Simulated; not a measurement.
Input (CCSD(T)/def2-SVPD):

Input:
```yaml
crystal:
  periodic: [false, false, false]
  atoms:
    - {symbol: Zn, position_ang: [-0.04728173, -0.00765725, 0.00429104]}
    - {symbol: H, position_ang: [0.95090284, -1.33051051, 0.01937606]}
    - {symbol: H, position_ang: [0.46754920, 1.56022813, -0.14810737]}
basis:
  gaussian:
    orbitals: def2-SVPD
total_charge: -1
magnetization: {spin_polarized: true, initial_magnetization: 1}
correlation: {method: ccsd_t, electrons: outside_noble_gas}
output: {forces: true}
```

End of the output:

```
mean field evaluation 32: about -48398.6696 eV, gradient 9.8e-1 eV
mean field evaluation 64: about -48396.2216 eV, gradient 1.7e0 eV
mean field evaluation 96: about -48396.2260 eV, gradient 1.5e0 eV
mean field evaluation 128: about -48396.1579 eV, gradient 4.9e-3 eV
mean field evaluation 160: about -48396.3246 eV, gradient 9.2e-2 eV
mean field -48399.80749437 eV, -1778.6601188502 hartree, gradient 9.6e-6 eV, S^2 0.751891; 5 other end points of the search recorded, 0 dependent functions left out
determinant -48399.80749437 eV, -1778.6601188502 hartree, with singles and doubles -48408.61772617 eV, -1778.9838888972 hartree
determinant -48398.70782984 eV, -1778.6197069243 hartree, with singles and doubles -48407.58337139 eV, -1778.9458770600 hartree
determinant -48396.32505839 eV, -1778.5321416883 hartree, with singles and doubles -48405.13161325 eV, -1778.8557766103 hartree
9 core orbitals not correlated
reference -48399.80749437 eV, -1778.6601188502 hartree; 8, 7 occupied and 33, 34 virtual orbitals, 477 factors
densities: 0.14 GiB planned
second order -8.98339279 eV of doubles, -0.00000000 eV of singles
coupled cluster: 0.13 GiB planned
cycle   1  -8.81124200 eV  change   -1.0e-3 eV  update   7.1e-4
cycle   2  -8.81073186 eV  change    5.1e-4 eV  update   4.4e-4
cycle   3  -8.81069943 eV  change    3.2e-5 eV  update   2.7e-4
cycle   4  -8.81086709 eV  change   -1.7e-4 eV  update   5.7e-5
cycle   5  -8.81093062 eV  change   -6.4e-5 eV  update   2.1e-5
cycle   6  -8.81092296 eV  change    7.7e-6 eV  update   5.5e-6
cycle   7  -8.81092845 eV  change   -5.5e-6 eV  update   2.3e-6
cycle   8  -8.81092609 eV  change    2.4e-6 eV  update   9.3e-7
cycle   9  -8.81092599 eV  change    9.4e-8 eV  update   3.9e-7
perturbative correction -0.24799727 eV, -0.0091137317 hartree
the calculation of the forces begins
Total energy: -48408.86641764 eV, -1778.9930281400 hartree
Atom 0 at    -0.047282    -0.007657     0.004291 Å, force     0.078232     0.012670    -0.007100 eV/Å
Atom 1 at     0.950903    -1.330511     0.019376 Å, force    -0.058395     0.108965    -0.003130 eV/Å
Atom 2 at     0.467549     1.560228    -0.148107 Å, force    -0.019837    -0.121634     0.010230 eV/Å
Dipole moment:     0.082512     0.013363    -0.007488 e Å
```
